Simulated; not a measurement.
Consider the redistribution: `C[O][Zn][OH]` + `[OH][SnH2][SH]` → `[OH][Zn][SH]` + `C[O][SnH2][OH]`.

Computed with an electronic-structure code on PBE0-D4/def2-TZVP structures; ΔE is electronic, products minus reactants. CCSD(T)/CBS adds triple-zeta CCSD(T) − MP2 to the extrapolated MP2 energy (def2 sets, frozen cores). Functionals use def2-TZVPP. def2 core potentials past Kr. For Sn outer-core shells are correlated without core-valence functions, which leaves a few kJ/mol of doubt a bond. Scalar relativity is left out up to krypton. Each species was taken in one conformer, which may not be the lowest.

(1) Is it downhill or uphill in electronic energy at CCSD(T)/CBS, and by how much? (Estimate.)

(2) What do these levels give: r2SCAN-D4, PBE0, HF/def2-TZVPP, CCSD/def2-TZVPP, HF/CBS(def2), MP2/CBS(def2)? (Estimate.)

Largest T1 diagnostic among the species: 0.017.

Results:

(1) Computed: Downhill: ΔE = -0.26 eV.

(2) The calculation gave: r2SCAN-D4 -0.21, PBE0 -0.21, HF/def2-TZVPP -0.30, CCSD/def2-TZVPP -0.22, HF/CBS(def2) -0.30, MP2/CBS(def2) -0.24 eV.

From PBE to PBE0 (25 % exact exchange), in def2-TZVPP and without D4, ΔE moves by −0.04 eV. In def2-TZVPP, CCSD(T) changes the Hartree–Fock value by +0.09 eV (the triples alone add +0.01 eV) and MP2 by +0.12 eV.

Wall times of runs on species here (5 to 10 atoms): PBE0-D4/def2-TZVPP single point (4 runs), 2 to 3.1 s each; PBE0-D4/def2-TZVP vibrational analysis (3 runs), 43 to 81 s each. They ran on 2 to 4 threads of various AMD EPYC and Arm Neoverse processors. The hosts were shared, and the program was a development build.
